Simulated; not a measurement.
Fm5+, configuration [Rn] 5f9 (the NIST ground configuration). Calculated with a radial shooting solver on a logarithmic mesh with Libxc functionals: scalar-relativistic Kohn-Sham, SCAN, spin-polarised, spherical densities, finite nucleus; open shells are filled with parallel spins first (spin-orbit coupling, left out, can overturn this in heavy ions); meta-GGA in the generalised Kohn-Sham scheme; Fermi nuclear charge, rms radius 5.89 fm (estimated from 0.836 A^(1/3) + 0.57 fm).

Radial electron density D(r) = 4 pi r^2 rho(r):

```
   r/bohr * D(r) (the largest magnitude, 201, reaches the edge; | marks zero)
 0.002143 |                    *
 0.002475 |                       *
 0.002859 |                          *
 0.003302 |                             *
 0.003813 |                                *
 0.004404 |                                   *
 0.005126 |                                     *
  0.00592 |                                       *
 0.006837 |                                        *
 0.007896 |                                       *
  0.00912 |                                       *
  0.01053 |                                     *
  0.01216 |                                   *
  0.01405 |                                  *
  0.01622 |                                  *
  0.01874 |                                    *
  0.02164 |                                        *
  0.02519 |                                             *
  0.02909 |                                                  *
   0.0336 |                                                     *
   0.0388 |                                                      *
  0.04481 |                                                    *
  0.05175 |                                               *
  0.05976 |                                            *
  0.06902 |                                           *
  0.07971 |                                              *
  0.09206 |                                                   *
   0.1072 |                                                     *
   0.1238 |                                                  *
   0.1429 |                                          *
   0.1651 |                                   *
   0.1906 |                                  *
   0.2202 |                                     *
   0.2543 |                                       *
   0.2937 |                                    *
   0.3391 |                            *
   0.3917 |                   *
   0.4523 |              *
   0.5266 |             *
   0.6081 |             *
   0.7023 |            *
   0.8111 |         *
   0.9368 |       *
    1.082 |     *
    1.249 |   *
    1.443 |  *
    1.666 | *
    1.924 |*
     2.24 *
    2.587 *
    2.988 *
    3.451 *
    3.986 *
    4.603 *
```

D(r) has 4 maxima, at r = 0.00717, 0.0373, 0.106, 0.256 bohr, and minima at 0.0151, 0.0658, 0.185 bohr, inside which lie 1.82, 10.68, 30.31 electrons.

Run time: the run behind this took 0.33 s (wall time) on one thread (processor not recorded).
